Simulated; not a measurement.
Values are calculated unless marked as measured or tabulated.
These are the eigenvalues of the occupied orbitals of an atom or ion with whole-number occupations (Ry). Level of theory: scalar-relativistic Kohn-Sham, BLYP, spin-unpolarised, spherical densities, point nucleus (a radial shooting solver on a logarithmic mesh with Libxc functionals).

| orbital | eigenvalue |
|---|---|
| 1s | -10784.18 |
| 2s | -2093.617 |
| 2p | -1669.835 |
| 3s | -544.8381 |
| 3p | -429.8405 |
| 3d | -345.3304 |
| 4s | -147.0945 |
| 4p | -109.7526 |
| 4d | -77.55241 |
| 4f | -45.19471 |
| 5s | -35.11574 |
| 5p | -23.10813 |
| 5d | -12.01761 |
| 6s | -6.07688 |
| 6p | -3.28615 |
| 5f | -1.94458 |
| 7s | -1.31852 |

Which element is it, and in what charge state? The configuration may be excited.

Answer. Z = 101, mendelevium, charge +2: Md2+ in [Rn] 5f12 7s1. The list shows which subshells hold electrons but not how many an open one holds; the 1s level, -5392.1 hartree, gives Z - s = 103.8 by -(Z - s)^2/2, which with screening and relativity narrows Z to a few neighbours, and the depths of the outer levels then fix element, charge and occupations together.

Time and hardware: the run behind this needed 0.23 s (wall time) on one thread (processor not recorded).
